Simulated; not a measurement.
Po LVI, configuration [Ar] 3d10 4s1.

Method: Dirac Kohn-Sham, Slater X-alpha with alpha = 0.803, spin-unpolarised, spherical densities, point nucleus; computed with a radial shooting solver on a logarithmic mesh with Libxc functionals.

Energy parts (Ry):
part                   energy
total             -39748.4307
kinetic            47399.8536
electron-nucleus  -93211.7597
Hartree             6712.2670
exchange            -648.7915

Orbitals (lengths in bohr, moments of r in powers of bohr; r(max) is where P^2 peaks; r(90%) holds 90 % of the orbital's charge):
| orbital | occ. | eigenvalue (Ry) | r(90%) | <1/r> | <r^4> | r(max) |
|---|---|---|---|---|---|---|
| 1s1/2 | 2 | -7089.365 | 0.0285 | 105.4 | 3.125e-07 | 0.009467 |
| 2s1/2 | 2 | -1469.649 | 0.101 | 26.25 | 0.00004375 | 0.05535 |
| 2p1/2 | 2 | -1423.787 | 0.0883 | 26.18 | 0.00002556 | 0.04028 |
| 2p3/2 | 4 | -1241.545 | 0.100 | 20.60 | 0.00004231 | 0.04821 |
| 3s1/2 | 2 | -520.1912 | 0.242 | 9.831 | 0.001441 | 0.1542 |
| 3p1/2 | 2 | -499.9900 | 0.233 | 9.738 | 0.001226 | 0.1432 |
| 3p3/2 | 4 | -456.9569 | 0.254 | 8.277 | 0.001730 | 0.1585 |
| 3d3/2 | 4 | -424.9620 | 0.227 | 8.159 | 0.001084 | 0.1222 |
| 3d5/2 | 6 | -415.6787 | 0.233 | 7.839 | 0.001199 | 0.1264 |
| 4s1/2 | 1 | -258.5338 | 0.457 | 4.846 | 0.01922 | 0.3222 |

The highest occupied level is 4s1/2 at -3517.5 eV. Summed over all electrons, <r^2> = 0.6666 bohr^2, which gives a Langevin (diamagnetic) susceptibility term of -0.528 x 10^-6 cm^3/mol. The density falls to 0.001 e/bohr^3 at r = 0.75 bohr. For comparison, the ionisation energy in NIST's Atomic Spectra Database is 3524 eV (semi-empirical). In exact Kohn-Sham theory the highest level is minus the ionisation energy; the functional's error, spin-orbit coupling or QED terms that a run lacks, the filling of open shells and the uncertainty of a tabulated value can all part the two.

Beside tabulated values, note that spin-unpolarised runs miss the spin-polarisation part of the exchange energy of open shells.

The calculation behind this took 0.06 s on one thread (processor not recorded).
